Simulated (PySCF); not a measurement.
Match the calculated data to a structure.

All candidates are C8H12.

- Polarisability: 98.7 au [PBE0/def2-SVPD]
- UV, first state: lowest singlet excitation: 5.01 eV (248 nm, f = 0.221) [TDDFT PBE0/def2-SVPD]
- 13C NMR: chemical shifts (computed TMS as zero) by class: 156.1 (1 C), 151.7 (1 C), 139.2 (1 C), 138.6 (1 C), 124.2 (1 C), 119.1 (1 C), 24.1 (1 C), 21.7 (1 C) ppm [GIAO PBE0/pcSseg-1]
- Triplet: lowest triplet excitation (Tamm–Dancoff): 3.08 eV [TDA PBE0/def2-SVPD]
- Rotational structure: rotational constants A, B, C: 2.677, 1.709, 1.310 GHz [GFN2-xTB]
- Dipole: 0.48 D [PBE0/def2-SVPD]
- 1H NMR: chemical shifts (computed TMS as zero) by class: 6.60 (1 H), 5.92 (1 H), 5.47 (1 H), 5.43 (1 H), 5.43 (1 H), 5.30 (1 H), 2.14 (3 H), 1.63 (3 H) ppm [GIAO PBE0/pcSseg-1]

The electronic properties come from PySCF, for the isolated species, density fitting. Levels stand in brackets. Isolated species at its GFN2-xTB geometry (one conformer only). NMR classes are plain means over equivalent atoms (diastereotopic ones count apart unless rotation or inversion swaps them), as if these changed places fast.

Question: Which candidate is it?
A. `C=C[C@@]1(C)CC12CC2`
B. `C=C(C)C(=C)/C=C\C`
C. `C=C[C@H](C)CC#CC`
D. `C=CC(=C=CC)CC`
E. `C=CC/C=C/CC=C`

Answer: B. It is `C=C(C)C(=C)/C=C\C`. Numbering: `[CH2:1]=[C:2]([CH3:3])[C:4](=[CH2:5])/[CH:6]=[CH:7]\[CH3:8]`. Its formula, C8H12, gives 3 degrees of unsaturation: 0 rings and 3 π bonds in the structure found. 8 carbons fall into 8 classes; from least to most shielded: fully substituted alkene carbon [C4] (156.1 ppm), fully substituted alkene carbon [C2] (151.7 ppm), alkene CH carbon [C7] (139.2 ppm), alkene CH carbon [C6] (138.6 ppm), terminal =CH2 carbon [C1] (124.2 ppm), terminal =CH2 carbon [C5] (119.1 ppm), allylic carbon [C3] (24.1 ppm), allylic carbon [C8] (21.7 ppm). Hydrogen classes from least to most shielded: 1 H on an alkene CH carbon, C6 (6.60 ppm), 1 H on an alkene CH carbon, C7 (5.92 ppm), 1 H on a terminal =CH2 carbon, C1 (5.47 ppm), 1 H on a terminal =CH2 carbon, C5 (5.43 ppm), 1 H on a terminal =CH2 carbon, C1 (5.43 ppm), 1 H on a terminal =CH2 carbon, C5 (5.30 ppm), 3 H on an allylic carbon, C3 (2.14 ppm, a mean of values up to 0.7 ppm apart in this geometry), 3 H on an allylic carbon, C8 (1.63 ppm). S1 is mainly HOMO→LUMO (weight 0.86); the largest Löwdin shares of the orbital it empties are 0.23 on a terminal =CH2 carbon, 0.15 on a terminal =CH2 carbon, 0.14 on a fully substituted alkene carbon and 0.12 on an alkene CH carbon, of the orbital it fills 0.23 on a terminal =CH2 carbon, 0.17 on a fully substituted alkene carbon, 0.15 on a terminal =CH2 carbon and 0.10 on a fully substituted alkene carbon. The optimised geometry has point group C1 and is an asymmetric top.

The others, at the same levels:
- `C=C[C@H](C)CC#CC` fails: its computed 13C shifts are 154.2 (1 C), 119.6 (1 C), 85.0 (1 C), 83.7 (1 C), 46.7 (1 C), 29.7 (1 C), 22.2 (1 C), 4.8 (1 C) ppm, 1H shifts are 5.88 (1 H), 5.40 (1 H), 5.18 (1 H), 2.36 (1 H), 2.16 (1 H), 1.99 (3 H), 1.94 (1 H), 1.20 (3 H) ppm and rotational constant A is 5.124 GHz (against 2.677 GHz).
- `C=CC(=C=CC)CC` fails: its computed 13C shifts are 222.1 (1 C), 142.5 (1 C), 116.8 (1 C), 112.5 (1 C), 90.8 (1 C), 27.4 (1 C), 18.5 (1 C), 17.3 (1 C) ppm, 1H shifts are 6.52 (1 H), 5.49 (1 H), 5.33 (1 H), 5.31 (1 H), 2.31 (2 H), 1.83 (3 H), 1.20 (3 H) ppm and rotational constant A is 2.968 GHz (against 2.677 GHz).
- `C=C[C@@]1(C)CC12CC2` fails: its computed 13C shifts are 154.1 (1 C), 116.3 (1 C), 27.7 (1 C), 25.4 (1 C), 24.4 (1 C), 20.2 (1 C), 8.3 (1 C), 6.7 (1 C) ppm, 1H shifts are 5.86 (1 H), 5.33 (1 H), 5.22 (1 H), 1.23 (3 H), 0.92 (1 H), 0.90 (1 H), 0.86 (1 H), 0.79 (1 H), 0.78 (1 H), 0.69 (1 H) ppm and rotational constant A is 3.443 GHz (against 2.677 GHz).
- `C=CC/C=C/CC=C` fails: it has 4 carbon classes against 8; its computed 13C shifts are 147.4 (2 C), 138.5 (2 C), 121.5 (2 C), 45.5 (2 C) ppm, 1H shifts are 5.97 (2 H), 5.61 (2 H), 5.40 (2 H), 5.25 (2 H), 2.85 (4 H) ppm and rotational constant A is 6.497 GHz (against 2.677 GHz).

Each candidate is one conformer, not necessarily the lowest. The conformers computed, where there is a choice (atom-mapped SMILES and torsion angles):
- `[CH2:1]=[C:2]([CH3:3])[C:4](=[CH2:5])/[CH:6]=[CH:7]\[CH3:8]`: C1–C2–C4–C5 148°, C2–C4–C6–C7 -49°
- `[CH2:1]=[CH:2][C@H:3]([CH3:4])[CH2:5][C:6]#[C:7][CH3:8]`: C1–C2–C3–C4 -121°, C2–C3–C5–C6 -172°
- `[CH2:1]=[CH:2][C:3](=[C:4]=[CH:5][CH3:6])[CH2:7][CH3:8]`: C1–C2–C3–C4 178°, C2–C3–C7–C8 -80°
- `[CH2:1]=[CH:2][C@@:3]1([CH3:4])[CH2:5][C:6]12[CH2:7][CH2:8]2`: C1–C2–C3–C4 -1°
- `[CH2:1]=[CH:2][CH2:3]/[CH:4]=[CH:5]/[CH2:6][CH:7]=[CH2:8]`: C1–C2–C3–C4 117°, C2–C3–C4–C5 117°, C4–C5–C6–C7 117°, C5–C6–C7–C8 117°

Wall time of the runs with 20 atoms in the input: PBE0/pcSseg-1 NMR shielding (5 runs), 26 s to 2.3 min each; TDDFT PBE0/def2-SVPD, 2.9 min. They ran on one thread of Arm Neoverse N1 (where recorded). Each time covers all that its run computed. Some hosts were shared with other jobs.
